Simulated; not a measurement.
`C[SiH2][AlH][CH2]Cl` + NH₃ → `[NH2][AlH][CH2]Cl` + `C[SiH3]`  (cleavage of the Al–Si bond)

Computed with an electronic-structure code on PBE0-D4/def2-TZVP structures; ΔE is electronic, products minus reactants. CBS: MP2 limit from def2 TZ/QZ plus the TZ coupled-cluster correction, frozen cores. This one scheme is used for every species. Functionals use def2-TZVPP. HSE06 is defined as in plane-wave codes. Each species was taken in one conformer, which may not be the lowest. Close contacts that the SMILES don't draw, and that count in the energies: Cl···Al 2.46 Å in `C[SiH2][AlH][CH2]Cl`; Cl···Al 2.70 Å in `[NH2][AlH][CH2]Cl`.

CCSD(T)/CBS gives -20.2 kcal/mol.

Question: Another level gave -22.0 kcal/mol. Which?
A. B97M-V/def2-TZVPP
B. HSE06-D4/def2-TZVPP
C. HF/def2-TZVPP
D. BHLYP-D4/def2-TZVPP

Answer: D. BHLYP-D4 -22.0, B97M-V -20.2, HSE06-D4 -16.7, HF/def2-TZVPP -25.6 kcal/mol.

Question: What do rigid-rotor, harmonic-oscillator terms from PBE0-D4/def2-TZVP frequencies (298.15 K, 1 bar) make of the CCSD(T)/CBS value? (Estimate.)

Answer: the program gave: ΔZPE = -1.1 kcal/mol, ΔH = -22.1 kcal/mol, ΔS = 1 J/(mol·K), ΔG = -22.2 kcal/mol. Modes under 50 cm⁻¹ make the entropy rough.

Largest T1 diagnostic among the species: 0.011.

The D4 term adds +1.7 kcal/mol with B3LYP and +1.0 kcal/mol with PBE0; it sums over pairs of atoms, weighted by their polarisabilities, and B3LYP, whose exchange is more repulsive, gets the larger term. From PBE to PBE0 (25 % exact exchange), in def2-TZVPP and without D4, ΔE moves by −0.9 kcal/mol.

B3LYP here is the variant with VWN-RPA as its local correlation; programs differ in this.

CCSD(T)/CBS has its own doubt, a few kJ/mol and more with outer-core shells, so smaller differences from it don't rank the levels.

Wall times of runs on species here (4 to 13 atoms): PBE0-D4/def2-TZVPP single point (4 runs), 0.46 to 4.6 s each; B97M-V/def2-TZVPP single point (4 runs), 1.2 to 14 s each; PBE0-D4/def2-TZVP relaxation (4 runs), 2.4 s to 2.4 min each; PBE0-D4/def2-TZVP vibrational analysis (4 runs), 7.5 s to 3.6 min each. They ran on 2 to 4 threads of various AMD EPYC and Arm Neoverse processors. The hosts were shared, so the times are rough. The program was a development build.
